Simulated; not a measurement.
Reactions of CH$_{4}$ClFSSi, SMILES `CS[SiH](F)Cl`.

Gas-phase electronic energies from the program, PBE0-D4/def2-TZVP geometries. CCSD(T)/CBS is the MP2 limit (def2-TZVPP, def2-QZVPP) plus CCSD(T) − MP2 in def2-TZVPP, frozen cores. This one scheme is used for every species, atoms too. DFT in def2-TZVPP. No spin–orbit coupling; open shells (•) take unrestricted orbitals. Elements past krypton have def2 core potentials. For Hf, I, Se outer-core shells are correlated without core-valence functions, so the limit isn't a true one: a few kJ/mol of doubt a bond, and 10 to 20 or more in all where bonds break to atoms. Scalar relativity is left out up to krypton. One conformer a species, not always the lowest. Close contacts that the SMILES don't draw, and that count in the energies: H···Hf 2.70 Å in `C[S][Hf]([F])([F])[F]`; S···B 2.11 Å in `BCS[SiH](F)Cl`.

| reaction | HF/CBS(def2) (kJ/mol) | B2PLYP (kJ/mol) | CCSD/CBS(def2) (kJ/mol) |
| --- | --- | --- | --- |
| `CS[SiH](F)Cl` + `[NH2][Hf]([F])([F])[F]` → `N[SiH](F)Cl` + `C[S][Hf]([F])([F])[F]` | -34 | -29 | -28 |
| `CS[SiH](F)Cl` + `C[SeH]` → `C[Se][SiH](F)Cl` + CH₃SH | 3 | 4 | 1 |
| `CS[SiH](F)Cl` + silanol → `O[SiH2][SiH](F)Cl` + CH₃SH | 80 | 79 | 79 |
| `CS[SiH](F)Cl` + `BCS` → `BCS[SiH](F)Cl` + CH₃SH | 16 | -21 | -19 |
| `CS[SiH](F)Cl` + HI → `F[SiH](Cl)I` + CH₃SH | -22 | -15 | -18 |
| `CS[SiH](F)Cl` + H• → `CS[Si](F)Cl`• + H₂ | -18 | -48 | -41 |

**Question.** Give the CCSD(T)/CBS values in the same order. (Best estimate.)

**Answer.** The program gave: -29, 1, 80, -27, -16, -42 kJ/mol.

Largest T1 diagnostic: 0.016, for `[NH2][Hf]([F])([F])[F]`.

Wall-clock times of runs on species here (2 to 11 atoms): CCSD(T)/def2-QZVPP single point (3 runs), 0.15 to 14 s each; PBE0-D4/def2-TZVP vibrational analysis (13 runs), 0.15 s to 5.4 min each. They ran on 2 to 4 threads of Arm Neoverse V1 or Intel Xeon 6975P-C (where recorded). Some hosts were shared with other jobs. The program was a development build.
